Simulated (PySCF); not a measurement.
C3H5BF2, SMILES C=C(F)B(C)F. Atoms are numbered in the order given.

```xyz
11

C      1.9131     0.4473     0.1129
C      0.6940     0.2195    -0.3846
F      0.4789     0.3644    -1.7042
B     -0.5550    -0.2179     0.4577
C     -1.9687    -0.4381    -0.1574
F     -0.3559    -0.3650     1.7675
H      2.7484     0.7492    -0.5245
H      2.0790     0.3286     1.1847
H     -2.6010    -1.0996     0.4516
H     -2.4700     0.5469    -0.2021
H     -1.9182    -0.8023    -1.1935
```
Charge 0, spin multiplicity 1.

Geometry: PBE0-D3(BJ)/def2-SVP. This is a generated structure with no PubChem entry under its InChIKey; it may be hypothetical. Other conformers were not sampled.

Computed with HF/def2-TZVP (PySCF).

ESP charges are fitted to the potential on shells at 1.4 to 2.0 van der Waals radii. Atomic charges (e):

```
atom  ESP fit    IAO  Mulliken  meta-Löwdin
----  -------  -----  --------  -----------
C1      -0.58  -0.28     -0.22        -0.22
C2       0.15   0.16      0.05         0.19
F3      -0.22  -0.34     -0.28        -0.33
B4       0.71   0.64      0.52         0.55
C5      -0.70  -0.57     -0.44        -0.44
F6      -0.35  -0.38     -0.35        -0.36
H7       0.27   0.16      0.15         0.13
H8       0.23   0.16      0.16         0.14
H9       0.18   0.14      0.13         0.11
H10      0.17   0.15      0.13         0.12
H11      0.16   0.15      0.14         0.12
```

**Question.** Give the Mayer and Wiberg (Löwdin basis) orders of the bonds. (The exact figures need the calculation; the answer reports its results.)

**Answer.** 
```csv
bond,Mayer,Wiberg
C1–C2,1.89,2.04
C2–F3,0.90,1.62
C2–B4,1.03,1.11
B4–C5,1.06,1.32
B4–F6,1.05,1.97
C1–H7,0.96,0.89
C1–H8,0.95,0.87
C5–H9,0.97,0.87
C5–H10,0.94,0.84
C5–H11,0.96,0.86
```
